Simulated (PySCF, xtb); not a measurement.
Al(H)(F)2(AsH3) (AlAsF2H4), SMILES [AsH3].[F][AlH][F] (of its parts, which are bonded in the computed structure), neutral, multiplicity 1.

xtb 6.7.1 with GFN2-xTB at its own geometry gives an orbital gap of 5.59 eV and a dipole moment of 3.72 D.

Geometry: B3LYP-D3(BJ)/def2-SVP. The structure was generated by enumeration; whether it is a known compound was not checked.

Question: What does PySCF with PBE/def2-TZVP give? (The exact figures need the calculation; the answer reports its results.)

Answer: gap 5.89 eV (levels -7.33 and -1.44 eV), dipole 4.48 D.
